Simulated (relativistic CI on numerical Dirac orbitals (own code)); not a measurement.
# Electric-dipole lines of C²⁺

Method of calculation: Dirac-Coulomb-Breit CI, KLI orbitals optimised for each configuration, model QED (radiative potential, 1s self-energy scaled to tabulated hydrogen-like ionisation energies), valence Slater integrals scaled by 0.85, configuration energies shifted to the measured levels that pair with them (semi-empirical) (own radial code, finite nucleus).

Configuration list (outside the closed core 1s2): 2s², 2s2p, 2p², 2s3s, 2s3p, 2s3d, 2p3s, 2s4s, 2s4p, 2p3p, 2s4d, 2s4f, 2p3d, 2s5s, 2s5p, 2s5d, 2s5g, 2s5f, 3s², 3s3p, 3p². Levels of other configurations are missing.

```tsv
λ computed (Å)	λ measured (Å)	Miss (%)	Lower	Upper	A (s⁻¹)	E lower (eV)	E upper (eV)
371.76	371.74	0.0	2s2p ³P°2 [4]	2s4d ³D3 [33]	5.63e+09	6.5024	39.8528
430.75			2s2p ¹P°1 [5]	2p3p ¹D2 [48]	4.05e+09	12.6008	41.3842
447.82	450.73	+0.6	2s2p ¹P°1 [5]	2s4d ¹D2 [42]	4.51e+09	12.6008	40.2867
459.48	459.47	0.0	2s2p ³P°0 [2]	2s3d ³D1 [17]	5.84e+09	6.4932	33.4771
459.52	459.51	0.0	2s2p ³P°1 [3]	2s3d ³D2 [18]	7.88e+09	6.4959	33.4771
459.63			2s2p ³P°2 [4]	2s3d ³D3 [19]	1.05e+10	6.5024	33.4774
494.11	493.58	-0.1	2p² ³P2 [8]	2p3d ³P°2 [56]	4.29e+09	17.0474	42.1396
494.47			2p² ¹D2 [9]	2p3d ¹F°3 [78]	7.69e+09	18.3974	43.4714
499.42	499.42	0.0	2p² ³P0 [6]	2p3d ³D°1 [52]	7.13e+09	17.0386	41.8640
499.46	499.46	0.0	2p² ³P1 [7]	2p3d ³D°2 [53]	9.62e+09	17.0420	41.8655
499.52	499.54	0.0	2p² ³P2 [8]	2p3d ³D°3 [54]	1.27e+10	17.0474	41.8678
513.29			2p² ¹D2 [9]	2s5f ¹F°3 [60]	6.14e+09	18.3974	42.5522
541.34	535.29	-1.1	2p² ¹D2 [9]	2p3d ¹D°2 [47]	5.06e+09	18.3974	41.3008
570.35	574.28	+0.7	2s2p ¹P°1 [5]	2s3d ¹D2 [20]	6.95e+09	12.6008	34.3391
601.57	609.04	+1.2	2p² ¹S0 [10]	2p3d ¹P°1 [76]	7.84e+09	22.6854	43.2954
983.94	977.02	-0.7	2s² ¹S0 [1]	2s2p ¹P°1 [5]	1.80e+09	0.0000	12.6008
1175.8	1175.7	0.0	2s2p ³P°2 [4]	2p² ³P2 [8]	1.04e+09	6.5024	17.0474
1296.3			2s3d ³D3 [19]	2s5f ³F°4 [74]	7.45e+08	33.4774	43.0418
1357.7			2s3d ¹D2 [20]	2p3d ¹F°3 [78]	1.43e+09	34.3391	43.4714
1620.5	1620.3	0.0	2s3p ³P°1 [14]	2s4d ³D2 [32]	5.50e+08	32.2000	39.8511
1923.1	1923.2	0.0	2s3d ³D2 [18]	2s4f ³F°3 [35]	8.09e+08	33.4771	39.9244
1923.2	1923.3	0.0	2s3d ³D1 [17]	2s4f ³F°2 [34]	7.63e+08	33.4771	39.9239
2138.9	2297.6	+7.4	2s2p ¹P°1 [5]	2p² ¹D2 [9]	1.86e+08	12.6008	18.3974
2198.6	2163.6	-1.6	2s3d ¹D2 [20]	2s4f ¹F°3 [37]	9.10e+08	34.3391	39.9783
3886.1	3887.0	0.0	2s4d ³D2 [32]	2s5f ³F°3 [73]	1.18e+08	39.8511	43.0415
3887.8	3890.2	+0.1	2s4d ³D3 [33]	2s5f ³F°4 [74]	1.36e+08	39.8528	43.0418
4071.4	4071.4	0.0	2s4f ³F°4 [36]	2s5g ³G5 [70]	3.67e+08	39.9250	42.9703
4143.7	4188.1	+1.1	2s4f ¹F°3 [37]	2s5g ¹G4 [71]	3.83e+08	39.9783	42.9705
7591.2	8335.3	+9.8	2s4d ³D3 [33]	2p3d ³F°4 [51]	2.89e+07	39.8528	41.4860
12235.5	11984.5	-2.1	2s4s ³S1 [24]	2s4p ³P°2 [29]	1.62e+07	38.3890	39.4023
```

Wavelengths are those in vacuum, and terms are leading LS components. Brackets give the number of a level in order of energy, since labels repeat. Lines are ranked by strength, with weight on those to low levels. Left out are lines of configurations that were not tied to measured data; lines across small gaps between configurations; lines whose two gauges differ by over a factor of 2; and lines with a level that could not be paired with a measured one, unless their gap is large beside the errors found. The table gives the 30 that rank highest among the others. Strong lines can therefore be missing, and weak ones appear. Only the lowest 78 of 88 levels were kept, so lines to higher ones, which can be the strongest, are missing. Levels whose partners in the same complex of configurations lie outside the list can be far off, and so can their lines. Rates are taken at the computed energies, electric ones in the length gauge.

Some lines that rank lower, and whose computed interval differs from the measured one by 3.5 % or more:

```tsv
λ computed (Å)	λ measured (Å)	Miss (%)	Lower	Upper	A (s⁻¹)
5928.6	5697.5	-3.9	2s3p ¹P°1 [16]	2s3d ¹D2 [20]	3.92e+07
6778.9	6207.3	-8.4 †	2s4p ¹P°1 [40]	2s5s ¹S0 [55]	1.18e+08
7371.1	8502.7	+15.4	2s3s ¹S0 [12]	2s3p ¹P°1 [16]	1.68e+07
7605.0	8343.9	+9.7	2s4d ³D2 [32]	2p3d ³F°3 [50]	2.59e+07
7612.9	8360.2	+9.8	2s4d ³D3 [33]	2p3d ³F°3 [50]	3.16e+06
7615.3	8350.2	+9.7	2s4d ³D1 [31]	2p3d ³F°2 [49]	2.45e+07
7620.3	8361.0	+9.7	2s4d ³D2 [32]	2p3d ³F°2 [49]	4.47e+06
8353.4	7614.8	-8.8	2p3d ³F°4 [51]	2s5g ³G5 [70]	2.01e+07
8400.8	9360.9	+11.4 †	2s4s ¹S0 [26]	2s4p ¹P°1 [40]	2.91e+07
17623.9	18730.0	+6.3	2s4p ³P°2 [29]	2p3p ³D3 [41]	1.21e+06
17758.2	18850.7	+6.2	2s4p ³P°1 [28]	2p3p ³D2 [39]	9.36e+05
18296.1	21080.6	+15.2	2s5s ¹S0 [55]	2s5p ¹P°1 [61]	8.38e+06
```

The measured wavelength is the one that follows from the two measured levels. The miss is the computed interval less the measured one, in per cent of the measured one, so a positive miss means too short a wavelength. Of the 42 lines shown, 36 have both levels paired with measured ones; the size of their miss is 1.1 % in the median and 15.4 % at most. For the 34 without † the median is 0.9 % and the largest 15.4 %. The shifts of the configurations were fitted to measured levels, so small misses prove little. Even a pair in which no doubt was found can be wrongly paired or wrongly tabulated, most likely where its miss stands apart from the others of its configuration. The computed wavelengths are no substitute for measured ones, and since a rate goes as the third or a higher power of the interval, an error in the interval enters the rate several times over. A blank means that a level of the line was not paired with a measured one, not that no measurement exists; such lines were not tested and can miss by more.

† marks a line with a level whose pairing or tabulated value may be wrong. The reasons (energies in cm⁻¹) are:
- Under 70 % of the computed level belongs to the term named: 2s4p ¹P°1 [40] (64 %).

Configurations with paired levels, all but the ground configuration, were shifted by the median error of the pairs that the fit used. It passed over far pairs, so a shift can rest on a single level. Where that level is wrongly paired or wrongly tabulated, the shifted configuration takes over the error and still seems to agree. The other configurations borrow a shift and can be off by several thousand cm⁻¹ or more. Rates follow the energies as ν³ (E1, M1) or ν⁵ (E2). Over the whole run, shown here or not, 69 excited levels up to 347155 cm⁻¹ could be paired with measured ones. Computed and measured energies differ by 391 cm⁻¹ on average and 4330 at most. Of these pairs 3 are doubtful; for the other 66 the mean difference is 320 cm⁻¹ and the largest 2509. The shifts were fitted to measured levels, so these figures are no test of a prediction. Levels without a partner can miss by more.

The 5 pairs that miss most, in cm⁻¹ above the ground level. Purity is the weight of the leading LS term in the computed level. A pair is called doubtful where the pairing or the tabulated value may be wrong.

```tsv
Level	Measured	Computed	Miss	Purity (%)	Paired by	Pairing
2p² ¹D2	145876	148385	+2509	98	term	no doubt found
2s3p ¹P°1	258931	260096	+1165	93	term	no doubt found
2p3d ³F°4	333447	334607	+1160	84	term	no doubt found
2p3p ¹S0	345095	349425	+4330	63	term	doubtful: the computed level holds only 63 % of that term
2p3d ¹P°1	346713	349201	+2488	80	term	no doubt found
```

Measured levels: Moore, Selected Tables of Atomic Spectra, NSRDS-NBS 3, section 3. The table was read from a scan.

The run behind this took 1.7 s on one thread of Intel Xeon Platinum 8488C (Sapphire Rapids). The host was shared with other jobs, which can slow a run.
